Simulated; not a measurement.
Reactions of CH7ClO2Si2, SMILES `O[SiH2]C[SiH](O)Cl`.

Program: an electronic-structure code. Geometries: PBE0-D4/def2-TZVP. ΔE: electronic, gas phase. CBS: MP2 limit from def2 TZ/QZ plus the TZ coupled-cluster correction, frozen cores. This one scheme is used for every species. Functionals use def2-TZVPP. No spin–orbit coupling; open shells (•) take unrestricted orbitals. Each species was taken in one conformer, which may not be the lowest.

| reaction | ωB97M-V (kJ/mol) | ωB97X-V (kJ/mol) |
| --- | --- | --- |
| `O[SiH2]C[SiH](O)Cl` → `[CH2][SiH2]O`• + `O[SiH]Cl`• | 426 | 421 |
| `O[SiH2]C[SiH](O)Cl` + H₂ → `O[SiH2]C[SiH2]O` + HCl | 102 | 98 |
| `O[SiH2]C[SiH](O)Cl` + `FBS` → `O[SiH2]SBF` + `C[SiH](O)Cl` | -37 | -38 |
| `O[SiH2]C[SiH](O)Cl` → `OC[SiH2]O` + `[SiH]Cl` | 442 | 452 |
| `O[SiH2]C[SiH](O)Cl` + `F[SiH2]Cl` → `O[Si@H](Cl)[Si@H](F)Cl` + `C[SiH2]O` | 54 | 46 |
| `O[SiH2]C[SiH](O)Cl` + `N[SiH](O)Cl` → `O[Si@@H](Cl)N[Si@@H](O)Cl` + `C[SiH2]O` | -47 | -47 |
| `O[SiH2]C[SiH](O)Cl` → `CO[Si](O)([SiH3])Cl` | 112 | 100 |
| `O[SiH2]C[SiH](O)Cl` + H₂ → `C[SiH](O)Cl` + `O[SiH3]` | 10 | 6 |

Task: Give the CCSD(T)/CBS values in the same order. (Estimate.)

Result: Computed: 422, 100, -39, 450, 50, -48, 109, 9 kJ/mol.

Largest T1 diagnostic: 0.014, for `FBS`.

Wall times of runs on species here: PBE0-D4/def2-TZVP vibrational analysis (12 runs), 0.15 s to 2.7 min each. They ran on 2 threads of AMD EPYC 7R13 or Arm Neoverse V1 (where recorded). Some shared hosts; development build.
